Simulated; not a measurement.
Start from `B/C=C/CF` and change one atom or group to get `B/C=C/B`.

PBE0-D4/def2-TZVP geometries, multiplicity 1. Each molecule was computed in one conformer, which needn't be the lowest.

```
                                          property  `B/C=C/CF`
              HOMO–LUMO gap (PBE0/def2-TZVPP) / eV        6.23
size of the dipole moment (ωB97M-V/def2-TZVPP) / D        2.13
  size of the dipole moment (B3LYP/def2-TZVPP) / D        2.18
               HOMO–LUMO gap (PBE/def2-TZVPP) / eV        4.21
             HOMO–LUMO gap (B3LYP/def2-TZVPP) / eV        5.81
               LUMO energy (B3LYP/def2-TZVPP) / eV       -2.22
```

Give the same properties after the change, and the shifts. (Estimate.)

The calculation gave: 
```json
{"property": "HOMO–LUMO gap (PBE0/def2-TZVPP) / eV", "`B/C=C/B`": "5.48", "shift": "-0.75"}
{"property": "size of the dipole moment (ωB97M-V/def2-TZVPP) / D", "`B/C=C/B`": "0.12", "shift": "-2.01"}
{"property": "size of the dipole moment (B3LYP/def2-TZVPP) / D", "`B/C=C/B`": "0.13", "shift": "-2.05"}
{"property": "HOMO–LUMO gap (PBE/def2-TZVPP) / eV", "`B/C=C/B`": "3.44", "shift": "-0.77"}
{"property": "HOMO–LUMO gap (B3LYP/def2-TZVPP) / eV", "`B/C=C/B`": "5.07", "shift": "-0.74"}
{"property": "LUMO energy (B3LYP/def2-TZVPP) / eV", "`B/C=C/B`": "-3.28", "shift": "-1.06"}
```

With PBE0 the HOMO falls by 0.32 eV and the LUMO falls by 1.08 eV, so the gap narrows by about 0.76 eV. PBE moves the HOMO by -0.32 eV and ωB97M-V by -0.31 eV. Dipoles are sizes alone; their direction can turn.

B3LYP here is the variant with VWN-RPA as its local correlation; programs differ in this.

Wall times of runs on species here (10 to 11 atoms): PBE0-D4/def2-TZVPP single point (2 runs), 2.1 to 2.6 s each on 2 to 4 threads; B97M-V/def2-TZVPP single point, 9.5 s on 2 threads; wB97M-V/def2-TZVPP single point (2 runs), 8.5 to 11 s each on 2 to 4 threads; PBE0-D4/def2-TZVP relaxation (2 runs), 17 to 61 s each on 2 to 4 threads; PBE0-D4/def2-TZVP vibrational analysis, 2 min on 2 threads. The processor was Arm Neoverse V1. The hosts were shared with other jobs. The program was a development build.
